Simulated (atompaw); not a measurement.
**Building the PAW (atompaw) potential for rubidium (Rb) (PBE, scalar-relativistic).**

Input for atompaw 4.2.0.5:

```
Rb 37
GGA-PBE scalarrelativistic loggrid 1500 logderivrange -4 5 226
5 5 3 0 0 0
5 0 1
5 1 0
0 0 0
c
c
c
v
v
c
c
v
v
c
2
3.00 2.95 2.80 1.95
n
n
y
0.2
y
2.55
n
custom polynom2 7 10 vanderbiltortho besselshape
3 0 troulliermartins
2.45
2.45
2.10
3.00
3.00
3.00
PWSCFOUT
UPFDX 0.0125d0 UPFXMIN -7.d0 UPFZMESH 37.d0
END
```

Command:

```bash
atompaw < Rb.input > Rb.log
```

The program printed (summary file):

```
Completed calculations for Rb (AE)

 Exchange-correlation type: GGA, Perdew-Burke-Ernzerhof

 Radial integration grid is logarithmic
 r0 =   2.3004967E-04 h =   8.5118378E-03   n =      1500 rmax =   8.0000000E+01

 Scalar relativistic calculation

 AEatom converged in  35 iterations
   nz     =  37.00
   delta  =       9.099722512656E-15

 All Electron Orbital energies:
  n  l      occupancy      energy
  1  0      2.0000000E+00 -1.1049653E+03
  2  0      2.0000000E+00 -1.4760271E+02
  3  0      2.0000000E+00 -2.1902673E+01
  4  0      2.0000000E+00 -2.3441379E+00
  5  0      1.0000000E+00 -1.6401295E-01
  2  1      6.0000000E+00 -1.3084553E+02
  3  1      6.0000000E+00 -1.6528056E+01
  4  1      6.0000000E+00 -1.1733486E+00
  5  1      0.0000000E+00 -5.5035104E-02
  3  2      1.0000000E+01 -7.6411717E+00

 Total energy
   Total                    :    -5962.39294121811599

 ---
 Completed calculations for Rb (SC)

 Exchange-correlation type: GGA, Perdew-Burke-Ernzerhof

 Radial integration grid is logarithmic
 r0 =   2.3004967E-04 h =   8.5118378E-03   n =      1500 rmax =   8.0000000E+01

 Scalar relativistic calculation

 SCatom converged in   4 iterations
   nz     =  37.00
   delta  =       2.743804193737E-17

 Valence Electron Orbital energies:
  n  l      occupancy      energy
   4  0      2.0000000E+00 -2.3441379E+00
   5  0      1.0000000E+00 -1.6401295E-01
   4  1      6.0000000E+00 -1.1733486E+00
   5  1      0.0000000E+00 -5.5035104E-02

 Total energy
   Total                    :    -5962.39294121995863
   Valence                  :     -239.84879698731464

 PAW parameters:
       lmax =            2
         rc =    3.0189097798749014
        irc =         1115
   rc_shape =    2.9679479326870677
    rc_vloc =    2.8201658468882842
    rc_core =    1.9557047538782433
   Vloc: Norm-conserving Troullier-Martins with l= 3;e=   0.0000E+00
   Projector type: improved polynomial pseudization + Vanderbilt ortho.
   Bessel compensation charge shape zeroed at   2.9679E+00

 Number of basis functions     6
 No.   n  nodes  l      Energy         Cp coeff         Occ
  1    4    3    0   -0.2344138E+01  0.1082140E+01  0.2000000E+01
  2    5    4    0   -0.1640130E+00  0.1035516E+02  0.1000000E+01
  3    4    2    1   -0.1173349E+01  0.2872969E+01  0.6000000E+01
  4    5    3    1   -0.5503510E-01  0.1063060E+03  0.0000000E+00
  5  999    1    2    0.2000000E+00  0.2380575E+01  0.0000000E+00
  6  999    2    2    0.2550000E+01 -0.9328200E+00  0.0000000E+00

 Eigenvalues of overlap operator (in the basis of projectors):
    1        4.15853843E-01
    2        8.07763353E-01
    3        2.09898687E+00
    4        8.22955805E+02
    5        2.62271376E+03
    6        7.81960872E+03

 Orbital leakage outside PAW augmentation regions
   orb  is_core?  %out_of_sphere
   1 0    T           0.00
   2 0    T           0.00
   3 0    T           0.00
   4 0    F           1.02
   5 0    F          90.17
   2 1    T           0.00
   3 1    T           0.00
   4 1    F           4.75
   5 1    F          97.73
   3 2    T           0.00

 Summary of PAW energies
   Total valence energy     :   -239.84879563304790
   Smooth energy            :      2.40662390961004
   One center               :   -242.25541954265793
   Smooth kinetic           :     13.45097463699345
   Vloc energy              :     -6.99397563127217
   Smooth exch-corr         :     -6.47492277168359
   One-center xc            :   -194.84926286003838
```

The run took about 5 s on one core of a shared server CPU.
